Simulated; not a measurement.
Species: Si29H27(OCH3)9 nanodot, groups spread as far apart as possible, charge 0, multiplicity 1, gas phase. Level: PBE-D3(BJ)/def2-SVP.  1 Ha = 27.2114 eV.

```csv
state (all at the geometry of the parent),total energy (Ha)
"parent, N electrons",-9439.69759
N − 1 electrons,-9439.44501
N + 1 electrons,-9439.74881
```

The Kohn–Sham HOMO–LUMO gap of the parent is 2.96 eV, and the atom farthest from the centroid lies 7.5 Å from it.

Task: Work out the vertical ionisation energy, the vertical electron affinity and the fundamental gap. Read what the fundamental gap exceeds the Kohn–Sham gap by as a charging energy e²/C, and give C and the radius of a conducting sphere of that capacitance.

Result: IE = E(N − 1) − E(N) = 0.25258 Ha = 6.87 eV. EA = E(N) − E(N + 1) = 0.05122 Ha = 1.39 eV. Both are measured against an electron at rest far away. Fundamental gap IE − EA = 5.48 eV. The basis has no diffuse functions, which puts the anion too high, so the affinity is too small and the gap too large. Charging energy U = 5.48 − 2.96 = 2.52 eV. C = e²/U = 0.1602 aF·eV / 2.52 eV = 0.064 aF. A sphere has C = 4πε₀R, so R = 14.40 eV·Å / U = 5.7 Å, against 7.5 Å to the farthest nucleus. The reading is a model: it holds as far as a semilocal functional adds the electron as a classical charge, and a dielectric around the species lowers U.
